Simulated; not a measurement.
Values are calculated unless marked as measured or tabulated.
Isoelectronic series with 8 electrons, all held in the configuration [He] 2s2 2p4, which need not be the ground one along the series. Code: a radial shooting solver on a logarithmic mesh with Libxc functionals. Model: scalar-relativistic Kohn-Sham, PBE, spin-polarised, spherical densities, finite nucleus; open shells are filled with parallel spins first (spin-orbit coupling, left out, can overturn this in heavy ions); Fermi nuclear charge, rms radius of each element as measured or else 0.836 A^(1/3) + 0.57 fm. Total energies (hartree) and mean radii <r> (bohr):

ion,E (hartree),2p down,2p up
O,-75.05759,1.335,1.231
Al5+,-230.62896,0.5441,0.5350
Ar10+,-474.77957,0.3496,0.3462
V15+,-808.36856,0.2578,0.2561
Ni20+,-1232.68422,0.2041,0.2030
As25+,-1749.40574,0.1687,0.1680
Sr30+,-2360.63122,0.1436,0.1431
Tc35+,-3068.91230,0.1249,0.1245
Cd40+,-3877.31336,0.1103,0.1100
I45+,-4789.48521,0.09860,0.09836
Ce50+,-5809.7491,0.08903,0.08883
Eu55+,-6943.1880,0.08103,0.08086
Er60+,-8195.8849,0.07423,0.07410
Ta65+,-9575.0326,0.06838,0.06827
Pt70+,-11089.2262,0.06329,0.06319
Bi75+,-12748.7499,0.05881,0.05872
Ra80+,-14565.8122,0.05483,0.05475
Np85+,-16556.4740,0.05127,0.05120
Cf90+,-18738.9266,0.04806,0.04800
Lr95+,-21137.0141,0.04515,0.04510
Hs100+,-23782.2793,0.04249,0.04245
Og110+,-29975.6633,0.03782,0.03778

Cost: 22 timed runs behind this needed 0.11 to 0.13 s of wall time each (median 0.11 s), on one thread (processor not recorded).
